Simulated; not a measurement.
The gradient vanishes at this geometry of HfFCl3.

```xyz
5

Hf     0.0511     0.0000    -0.0729
F      1.4132     0.0000    -1.3930
Cl     0.2819     1.9163     1.2444
Cl    -2.0281     0.0000    -1.1394
Cl     0.2819    -1.9163     1.2444
```
Charge 0, spin multiplicity 1.

Question: Is this stationary point a minimum or a saddle point for PBE/def2-TZVP with def2 ECPs, restricted? Give the evidence from the Hessian.

Answer: Minimum. Modes (cm⁻¹): 97, 97, 98, 141, 141, 372, 383, 383, 643. Spin–orbit coupling is left out, which matters for heavy atoms.
